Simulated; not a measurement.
Reaction (cleavage of the Ge–Si bond): `[AlH2][SiH2][GeH3]` + `C[NH][InH2]` → `C[N]([GeH3])[InH2]` + `[AlH2][SiH3]`

Calculated with an electronic-structure code (gas phase, PBE0-D4/def2-TZVP geometries, no zero-point term in ΔE). CCSD(T)/CBS adds triple-zeta CCSD(T) − MP2 to the extrapolated MP2 energy (def2 sets, frozen cores). This one scheme is used for every species. DFT in def2-TZVPP. Elements past krypton have def2 core potentials. For Ge, In outer-core shells are correlated without core-valence functions, which leaves a few kJ/mol of doubt a bond. Scalar relativity is left out up to krypton.

| level | ΔE (kcal/mol) |
| --- | --- |
| BLYP-D4 | 5.2 |
| ωB97M-V | 4.6 |
| BLYP | 6.9 |
| HF/def2-TZVPP | 2.8 |
| MP2/def2-TZVPP | 1.5 |
| SCS-MP2/def2-TZVPP | 0.9 |
| CCSD/def2-TZVPP | 3.1 |
| CCSD(T)/def2-TZVPP | 2.8 |

What does CCSD(T)/CBS give? (An estimate is asked.)

Computed: +3.4 kcal/mol. The listed levels differ from it by 1.8, 1.2, 3.5, -0.6, -1.9, -2.5, -0.3, -0.6 kcal/mol.

Largest T1 diagnostic among the species: 0.016.

The D4 term adds −1.2 kcal/mol with B3LYP and −0.6 kcal/mol with PBE0; it sums over pairs of atoms, weighted by their polarisabilities, and B3LYP, whose exchange is more repulsive, gets the larger term. Leaving LDA and LC-ωPBE aside and taking each functional with its dispersion term where it has one, the values, not all of them listed here, spread over 3.8 kcal/mol, from BHLYP-D4 to PBE-D4. LDA lies −0.9 kcal/mol from PBE without D4. At CCSD(T), def2-SVP lies −1.8 kcal/mol from the extrapolated value and def2-TZVPP −0.6 kcal/mol.

B3LYP here is the variant with VWN-RPA as its local correlation; programs differ in this.

CCSD(T)/CBS has its own doubt, a few kJ/mol and more with outer-core shells, so smaller differences from it don't rank the levels.

Wall times of runs on species here (7 to 12 atoms): BLYP-D4/def2-TZVPP single point (4 runs), 1.3 to 2.7 s each on 2 threads, plus one NVIDIA H100 GPU for one of the runs; PBE0-D4/def2-TZVP vibrational analysis (4 runs), 44 s to 2.7 min each on 2 threads, plus one NVIDIA H100 GPU for one of the runs. They ran on AMD EPYC 7R13 or Arm Neoverse V2 (where recorded). Some hosts and some GPUs were shared with other jobs. The program was a development build.
